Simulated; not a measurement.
The numbers below are computed, except where a source is named.
Problem. Ionisation of Po, [Hg] 6p4, to Po+, [Hg] 6p3, under several functionals. Dirac Kohn-Sham, spin-unpolarised, spherical densities, finite nucleus; open shells fill j = l - 1/2 first; a radial shooting solver on a logarithmic mesh with Libxc functionals. The NIST Atomic Spectra Database gives 8.418 eV (measured). Rank these functionals by the error of their Delta-SCF ionisation energy: LDA (Slater exchange, Perdew-Wang correlation); B86b exchange with PBE correlation; BLYP; revPBE; PBE.

Solution. From best to worst: LDA (Slater exchange, Perdew-Wang correlation) 8.413 eV (-0.005); B86b exchange with PBE correlation 8.226 eV (-0.192); PBE 8.207 eV (-0.211); revPBE 8.144 eV (-0.274); BLYP 8.093 eV (-0.325). Spin polarisation and multiplet splitting are left out, so open shells lie too high by an amount that depends on their filling.

Beside tabulated values, note that spin-unpolarised runs miss the spin-polarisation part of the exchange energy of open shells.

Time and hardware: 10 timed runs behind this needed 0.18 to 0.19 s of wall time each (median 0.18 s), on one thread (processor not recorded).
